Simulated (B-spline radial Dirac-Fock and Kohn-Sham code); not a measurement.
Method: relaxed Dirac-Fock hole states (ΔSCF) with Breit and QED corrections and a finite nucleus. Computed with a B-spline atomic structure program. Free neutral atoms.

Task: Order these X-ray lines by photon energy, lowest first.
A. Cf Lα1
B. Sn Kα1
C. Np Lβ3
D. Es Lγ6
E. Np Lγ3
F. Bk Lβ1

Result: A (15656.4 eV), C (17990.8 eV), F (20015.4 eV), E (21341.0 eV), B (25269.5 eV), D (25716.9 eV).
